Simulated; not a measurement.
Reactions of `BCC(=N)N`.

Gas-phase electronic energies from the program, PBE0-D4/def2-TZVP geometries. CCSD(T)/CBS adds triple-zeta CCSD(T) − MP2 to the extrapolated MP2 energy (def2 sets, frozen cores). This one scheme is used for every species. DFT in def2-TZVPP. For Ge outer-core shells are correlated without core-valence functions, which leaves a few kJ/mol of doubt a bond. Scalar relativity is left out up to krypton. Each species was taken in one conformer, which may not be the lowest.

| reaction | PBE0-D4 (eV) | MP2/CBS(def2) (eV) | ωB97M-V (eV) |
| --- | --- | --- | --- |
| `BCC(=N)N` + `CC[SiH2]S` → `BC[SiH2]S` + `CCC(=N)N` | -0.28 | -0.30 | -0.28 |
| `BCC(=N)N` + `[CH3][GeH3]` → `[BH2][GeH2][CH3]` + `CC(=N)N` | 0.21 | 0.21 | 0.24 |
| `BCC(=N)N` + `C#CSC` → `BSC#C` + `CCC(=N)N` | -0.74 | -0.79 | -0.61 |
| `BCC(=N)N` + H₂ → `CC(=N)N` + BH₃ | -0.06 | -0.07 | -0.09 |
| `BCC(=N)N` + `OCS` → `BSCO` + `CC(=N)N` | -1.18 | -1.17 | -1.12 |
| `BCC(=N)N` → `NB1CNC1` | -1.06 | -1.02 | -1.01 |
| `BCC(=N)N` + `S[CH2][GeH3]` → `BS[CH2][GeH3]` + `CC(=N)N` | -1.12 | -1.13 | -1.07 |
| `BCC(=N)N` + H₂ → `BCC=N` + NH₃ | -0.19 | -0.23 | -0.23 |
| `BCC(=N)N` + `C[SiH](S)Cl` → `BS[SiH](C)Cl` + `CC(=N)N` | -0.94 | -0.97 | -0.90 |
| `BCC(=N)N` → `B/C=N/CN` | 1.06 | 1.04 | 1.03 |

Give the CCSD(T)/CBS values in the same order. (Best estimate.)

The calculation gave: -0.29, 0.17, -0.62, -0.11, -1.15, -0.97, -1.10, -0.30, -0.93, 0.96 eV.

Largest T1 diagnostic: 0.014, for `BSCO`.

Wall times of runs on species here (2 to 13 atoms): PBE0-D4/def2-TZVPP single point (21 runs), 0.05 to 4.7 s each; PBE0-D4/def2-TZVP vibrational analysis (17 runs), 0.15 s to 3.4 min each. They ran on 2 to 4 threads of various AMD EPYC, Arm Neoverse and Intel Xeon processors (where recorded). Some hosts were shared, so the times are rough. The program was a development build.
